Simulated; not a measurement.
Task: These are the eigenvalues of the occupied orbitals of an atom or ion with whole-number occupations (eV). Calculated with a radial shooting solver on a logarithmic mesh with Libxc functionals: Dirac Kohn-Sham, BLYP, spin-unpolarised, spherical densities, finite nucleus; Fermi nuclear charge, rms radius of each element as measured or else 0.836 A^(1/3) + 0.57 fm.

orbital  eigenvalue
1s1/2     -101629.5
2s1/2     -23068.13
2p1/2     -22480.59
2p3/2     -19828.05
3s1/2     -9193.243
3p1/2     -8973.647
3p3/2     -8266.695

Which element is it, and in what charge state? The configuration may be excited. Open shells, if any, fill j = l - 1/2 first.

Result: Z = 85, astatine, charge +69: At69+ in [Ne] 3s2 3p4. The list shows which subshells hold electrons but not how many an open one holds; the 1s level, -3734.8 hartree, gives Z - s = 86.4 by -(Z - s)^2/2, which with screening and relativity narrows Z to a few neighbours, and the depths of the outer levels then fix element, charge and occupations together.

The calculation behind this took 0.05 s on one thread (processor not recorded).
